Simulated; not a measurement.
Zr I, configuration [Kr] 4d2 5s2. Method: scalar-relativistic Kohn-Sham, exchange-only PBE, spin-polarised, spherical densities, point nucleus; open shells are filled with parallel spins first (spin-orbit coupling, left out, can overturn this in heavy ions); computed with a radial shooting solver on a logarithmic mesh with Libxc functionals.

Normalised radial functions P(r) = r R(r), r in bohr:

r,4s down,5s down,5p up
0.002306,0.0632,0.0176,0.0004
0.002685,0.0720,0.0201,0.0005
0.003125,0.0817,0.0228,0.0007
0.003638,0.0924,0.0258,0.0009
0.00427,0.1048,0.0292,0.0012
0.004971,0.1175,0.0328,0.0016
0.005787,0.1311,0.0366,0.0021
0.006736,0.1454,0.0405,0.0028
0.007842,0.1599,0.0446,0.0036
0.00913,0.1743,0.0486,0.0047
0.01063,0.1879,0.0524,0.0061
0.01237,0.1998,0.0557,0.0079
0.0144,0.2089,0.0583,0.0102
0.01677,0.2138,0.0596,0.0131
0.01952,0.2127,0.0593,0.0166
0.02273,0.2039,0.0568,0.0209
0.02646,0.1853,0.0516,0.0261
0.0308,0.1550,0.0432,0.0321
0.03586,0.1116,0.0311,0.0389
0.04174,0.0546,0.0151,0.0464
0.04899,-0.0193,-0.0055,0.0544
0.05703,-0.0995,-0.0279,0.0617
0.06639,-0.1835,-0.0513,0.0676
0.07729,-0.2626,-0.0733,0.0710
0.08998,-0.3251,-0.0907,0.0705
0.1047,-0.3571,-0.0994,0.0646
0.1219,-0.3453,-0.0958,0.0519
0.142,-0.2795,-0.0771,0.0318
0.1653,-0.1573,-0.0426,0.0048
0.1924,0.0124,0.0051,-0.0272
0.224,0.2072,0.0596,-0.0604
0.2607,0.3916,0.1105,-0.0894
0.3035,0.5229,0.1455,-0.1079
0.3534,0.5602,0.1530,-0.1099
0.4114,0.4772,0.1255,-0.0915
0.4789,0.2719,0.0631,-0.0523
0.562,-0.0463,-0.0302,0.0071
0.6543,-0.3909,-0.1264,0.0717
0.7617,-0.7098,-0.2068,0.1324
0.8867,-0.9422,-0.2493,0.1763
1.032,-1.0485,-0.2377,0.1922
1.202,-1.0190,-0.1670,0.1727
1.399,-0.8782,-0.0458,0.1167
1.629,-0.6750,0.1057,0.0302
1.896,-0.4632,0.2618,-0.0758
2.207,-0.2829,0.3982,-0.1878
2.57,-0.1526,0.4964,-0.2923
2.992,-0.0719,0.5469,-0.3774
3.483,-0.0292,0.5488,-0.4338
4.054,-0.0100,0.5064,-0.4569
4.72,-0.0028,0.4312,-0.4483
5.495,-0.0006,0.3400,-0.4139
6.448,-0.0001,0.2434,-0.3574
7.507,0.0000,0.1624,-0.2906
8.739,0.0000,0.0978,-0.2179
10.17,0.0000,0.0521,-0.1488
11.84,0.0000,0.0241,-0.0921
13.79,0.0000,0.0095,-0.0515
16.05,0.0000,0.0032,-0.0259
18.69,0.0000,0.0009,-0.0116

4s down: eigenvalue -52.849 eV, 3 radial nodes at r = 0.0471, 0.190, 0.550 bohr, <r> = 1.21 bohr, 90 % of the charge inside 1.77 bohr. 5s down: eigenvalue -3.309 eV, 4 radial nodes at r = 0.0471, 0.190, 0.535, 1.47 bohr, <r> = 3.99 bohr, 90 % of the charge inside 6.07 bohr. 5p up (empty): eigenvalue -1.212 eV, 3 radial nodes at r = 0.169, 0.552, 1.70 bohr, <r> = 5.43 bohr, 90 % of the charge inside 8.46 bohr.

Time and hardware: the run behind this took 0.28 s on one thread (processor not recorded).
